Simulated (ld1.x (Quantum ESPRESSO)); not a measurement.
# protactinium PAW: all-electron and pseudo phase curves

```json
{"Element": "Pa", "Generator": "ld1.x (Quantum ESPRESSO) 7.5", "Type": "PAW", "Functional": "LDA (PZ)", "Relativity": "scalar-relativistic", "Frozen core": "[Xe] 4f14 5d10", "Valence charge": "13", "Reference configuration": "5f2 6s2 6p6 6d1 7s1 7p1", "Partial waves": "6s (bound): rcut 2.60, rcutus 3.00 bohr; 7s (bound): rcut 2.60, rcutus 3.00 bohr; 6p (bound): rcut 3.10, rcutus 3.45 bohr; 7p (bound): rcut 3.10, rcutus 3.45 bohr; 6d (bound): rcut 2.75, rcutus 2.90 bohr; 6d channel at 0.75 Ry: rcut 2.75, rcutus 2.90 bohr; 5f (bound): rcut 1.05, rcutus 1.35 bohr; 5f channel at 0.9 Ry: rcut 1.05, rcutus 1.35 bohr", "Local potential": "all-electron potential smoothed inside 3.15 bohr (lloc = -1)", "Core correction": "a·sin(br)/r model core, default radius (ld1.x builds one for every PAW set, though the input has nlcc=.false.)", "Augmentation charge": "BESSEL, radius 0.75 bohr"}
```

The phase is arctan(r·u′/u) with u = r·R(r), unwrapped; energies in Ry, scanned from -5 to 5 Ry. A pole is an energy at which the radial function vanishes at the test radius. The pseudo phase is shifted by a multiple of π to meet the all-electron one at the reference energy, and phase errors are pseudo minus all-electron; the curves can meet again beyond the range given. Levels narrower than the energy grid can be missing from the lists of poles.

**Question.** For each channel, where are the poles, and over which energies does the pseudopotential scatter like the atom?

**Answer.**

| channel | radius (bohr) | reference energy (Ry) | poles, all-electron | poles, pseudo | unbroken range about the reference energy with phases within 0.05 rad | phase error 1 Ry above the reference energy (rad) |
| --- | --- | --- | --- | --- | --- | --- |
| s | 3.75 | -0.38 | -3.46, 0.78 | -3.46, 0.79 | below 2.5 | +0.000 |
| p | 3.75 | -0.14 | -1.70, 1.92 | -1.70, 0.91 | -0.2 to 0.0 | -0.261 |
| d | 3.75 | -0.26 | 0.17, 3.77 | 0.17, 3.85 | the whole range | -0.000 |
| f | 3.75 | -0.28 | -0.23, 2.34 | -0.23, 2.35 | below 3.8 | -0.000 |

The ghost test of this file was not conclusive. Its overlap operator is not positive definite in a basis up to 400 Ry (lowest eigenvalue s -0.04, p -8.90, d -344.95), so the file is unfit for use: the generalised eigenproblem breaks down once the basis is large enough, and its test numbers describe a broken file.

Phases in the p channel:

| E (Ry) | all-electron | pseudo |
| --- | --- | --- |
| -5.00 | 1.443 | 1.446 |
| -4.74 | 1.439 | 1.442 |
| -4.48 | 1.435 | 1.438 |
| -4.22 | 1.430 | 1.434 |
| -3.96 | 1.424 | 1.429 |
| -3.70 | 1.418 | 1.423 |
| -3.44 | 1.410 | 1.416 |
| -3.18 | 1.401 | 1.408 |
| -2.92 | 1.390 | 1.399 |
| -2.66 | 1.376 | 1.386 |
| -2.40 | 1.355 | 1.367 |
| -2.14 | 1.315 | 1.332 |
| -1.88 | 1.095 | 1.130 |
| -1.62 | -1.671 | -1.661 |
| -1.36 | -1.765 | -1.746 |
| -1.10 | -1.814 | -1.788 |
| -0.84 | -1.866 | -1.830 |
| -0.58 | -1.938 | -1.888 |
| -0.32 | -2.060 | -1.980 |
| -0.06 | -2.316 | -2.342 |
| 0.20 | -2.989 | -3.631 |
| 0.46 | -3.922 | -4.440 |
| 0.72 | -4.330 | -4.642 |
| 0.98 | -4.500 | -4.733 |
| 1.24 | -4.590 | -4.791 |
| 1.50 | -4.648 | -4.838 |
| 1.76 | -4.690 | -4.882 |
| 2.02 | -4.724 | -4.929 |
| 2.28 | -4.755 | -4.987 |
| 2.54 | -4.785 | -5.065 |
| 2.80 | -4.816 | -5.181 |
| 3.06 | -4.854 | -5.378 |
| 3.32 | -4.905 | -5.752 |
| 3.58 | -4.982 | -6.382 |
| 3.84 | -5.125 | -6.957 |
| 4.10 | -5.492 | -7.273 |
| 4.36 | -6.536 | -7.441 |
| 4.62 | -7.291 | -7.540 |
| 4.88 | -7.535 | -7.606 |

Timing: the run behind this took 1.8 s (wall time) on one thread (processor not recorded).
